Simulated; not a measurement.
`[SiH3][N]([SiH3])[ZnH]` + CH₃NH₂ → `C[NH][ZnH]` + `[SiH3]N[SiH3]`  (ligand exchange at a Zn–N bond)

Gas-phase electronic energies from the program, PBE0-D4/def2-TZVP geometries. CCSD(T)/CBS is the MP2 limit (def2-TZVPP, def2-QZVPP) plus CCSD(T) − MP2 in def2-TZVPP, frozen cores. This one scheme is used for every species. DFT in def2-TZVPP. B3LYP here is the variant with VWN-RPA as its local correlation; programs differ in this. HSE06 is defined as in plane-wave codes. Scalar relativity is left out up to krypton.

| level | ΔE (kJ/mol) | difference from CCSD(T)/CBS |
| --- | --- | --- |
| PBE0-D4 | 36.9 | -2.3 |
| B3LYP-D4 | 34.2 | -5.0 |
| PBE | 29.7 | -9.5 |
| r2SCAN | 35.9 | -3.3 |
| HSE06 | 33.9 | -5.3 |
| RPA@PBE/def2-TZVPP | 40.3 | 1.1 |
| HF/def2-TZVPP | 38.0 | -1.2 |
| MP2/def2-QZVPP | 39.0 | -0.2 |
| HF/CBS(def2) | 38.6 | -0.6 |
| CCSD/CBS(def2) | 37.9 | -1.3 |
| CCSD(T)/CBS | 39.2 | 0 |

(1) What do rigid-rotor, harmonic-oscillator terms from PBE0-D4/def2-TZVP frequencies (298.15 K, 1 bar) make of the CCSD(T)/CBS value? (Estimate.)

Largest T1 diagnostic among the species: 0.015.

Answers

(1) The program gave: ΔZPE = -3.4 kJ/mol, ΔH = +36.1 kJ/mol, ΔS = 28 J/(mol·K), ΔG = +27.7 kJ/mol. Modes under 50 cm⁻¹ make the entropy rough.

Leaving LDA and LC-ωPBE aside and taking each functional with its dispersion term where it has one, the values, not all of them listed here, spread over 7.8 kJ/mol, from CAM-B3LYP-D4 to BHLYP-D4. At CCSD(T), def2-SVP lies +13.5 kJ/mol from the extrapolated value and def2-TZVPP +0.8 kJ/mol. From PBE to PBE0 (25 % exact exchange), in def2-TZVPP and without D4, ΔE moves by +3.9 kJ/mol.

CCSD(T)/CBS has its own doubt, a few kJ/mol, so smaller differences from it don't rank the levels.

Wall times of runs on species here (7 to 11 atoms): CCSD(T)/def2-SVP single point (2 runs), 0.6 to 3.7 s each on 2 threads; LC-wPBE/def2-TZVPP single point (3 runs), 1.4 to 4.3 s each on 2 to 4 threads; CCSD(T)/def2-TZVPP single point (2 runs), 7 to 13 s each on 2 threads, plus one NVIDIA H100 GPU for one of the runs; PBE0-D4/def2-TZVP vibrational analysis (4 runs), 25 s to 2.8 min each on 2 to 4 threads. They ran on Arm Neoverse V2 or Intel Xeon Platinum 8581C (where recorded). Some hosts and some GPUs were shared with other jobs. The program was a development build.
